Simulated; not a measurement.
`FC(F)(F)OB(Cl)Cl` + `[SiH3]N[SiH3]` → `[SiH3]N([SiH3])B(Cl)Cl` + `OC(F)(F)F` at 700 K and 1 bar (ligand exchange at a B–O bond).

Isolated molecules relaxed with PBE0-D4/def2-TZVP; ΔE leaves out vibrations. CBS: MP2 limit from def2 TZ/QZ plus the TZ coupled-cluster correction, frozen cores. This one scheme is used for every species. Each species was taken in one conformer, which may not be the lowest.

| species | CCSD(T)/CBS energy (Eh) | H − E (kJ/mol) | S (J/(mol·K)) |
| --- | --- | --- | --- |
| `FC(F)(F)OB(Cl)Cl` | -1357.08904 | 148.4 | 494.1 |
| `[SiH3]N[SiH3]` | -637.10515 | 245.6 | 444.2 |
| `[SiH3]N([SiH3])B(Cl)Cl` | -1580.98686 | 269.2 | 543.5 |
| `OC(F)(F)F` | -413.21409 | 127.1 | 364.8 |

H − E and S are ideal-gas, rigid-rotor, harmonic terms from PBE0-D4/def2-TZVP, for one conformer and one mirror image of each species. 1 Eh = 2625.50 kJ/mol, R = 8.31446 J/(mol·K).

Task: By hand: ΔE, ΔH, ΔS and ΔG.

Result: ΔE = (-1580.98686) + (-413.21409) − (-1357.08904) − (-637.10515) = -0.00676 Eh = -17.7 kJ/mol. Δ(H − E) = 269.2 + 127.1 − 148.4 − 245.6 = 2.3, so ΔH = -15.4 kJ/mol. ΔS = 543.5 + 364.8 − 494.1 − 444.2 = -30.0 J/(mol·K). ΔG = -15.4 − 700 × (-30.0)/1000 = 5.6 kJ/mol.

Task: By hand: the equilibrium constant, and the temperature at which ΔG would vanish if ΔH and ΔS stayed fixed.

Result: log₁₀ K = −ΔG/(RT ln 10) = -0.4. ΔG = 0 at ΔH/ΔS = 513 K.

TΔS isn't small against ΔH here. The sign of ΔG lies within the doubt. A doubt of 5 kJ/mol in ΔE shifts log₁₀ K by 0.4 here. Other conformers and mirror images would add mixing entropy, several J/(mol·K) or more a flexible species. Modes under 60 cm⁻¹, often nearly free rotors, make the harmonic entropy too high. These are equilibria of isolated gas molecules and say nothing of rates. Largest T1 diagnostic: 0.012 (customary marks: 0.02 for closed shells, 0.045 for open ones).

Wall times of runs on species here (6 to 12 atoms): PBE0-D4/def2-TZVP relaxation (4 runs), 16 to 63 s each; PBE0-D4/def2-TZVP vibrational analysis (4 runs), 60 s to 5 min each. They ran on 2 to 4 threads of AMD EPYC 7R32 or Arm Neoverse V1 (where recorded). Some hosts were shared with other jobs. The program was a development build.
